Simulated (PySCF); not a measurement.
**Vertical ionisation of several complexes**

Computed with PySCF 2.14.0, PBE, def2-SVP on the ligands and scalar-relativistic core potentials on the metal (def2; Stuttgart 1997 for actinides; CRENBL for Ra), no spin-orbit coupling, vacuum. One electron is taken off at the relaxed geometry; the lower of the one or two spin states computed is given. Charges are Mulliken's.

The compounds:

```csv
compound,state,point group,M–first ligand (Å)
Tl(CH3)2(OH),singlet,C1,2.212
BiF5,singlet,C2v,2.030
TlI3,singlet,D3h,2.761
WOBr3,doublet,Cs,1.701
Ra(OCH3)2,singlet,D3,2.434
```

(1) Order them by vertical ionisation energy, lowest first.
A. Tl(CH3)2(OH)
B. WOBr3
C. TlI3
D. Ra(OCH3)2
E. BiF5

(2) What are the other results?

One start shape was tried for each compound. Distances are means of the shortest metal–ligand contacts. Open shells may have lower solutions than those found. Not shown here to be minima: Tl(CH3)2(OH). Unstable modes were found for Ra(OCH3)2.

## Answers

(1) D (6.61 eV), B (7.79 eV), A (8.79 eV), C (8.94 eV), E (13.02 eV).

(2) 
```csv
compound,ionisation energy (eV),−ε(HOMO) (eV),state after,change of charge on M (e),spin on M after (e)
Tl(CH3)2(OH),8.79,5.31,doublet,0.21,0.06
BiF5,13.02,9.60,doublet,0.15,-0.05
TlI3,8.94,6.65,doublet,0.04,-0.05
WOBr3,7.79,5.05,singlet,0.16,0.00
Ra(OCH3)2,6.61,4.02,doublet,0.30,-0.03
```

Run times: 15 timed runs behind this (inputs of 4 to 11 atoms) needed 3 s to 2.6 min of wall time each (median 24 s), on 2 to 4 threads of Arm Neoverse V1 or Arm Neoverse V2. The hosts were shared with other jobs.
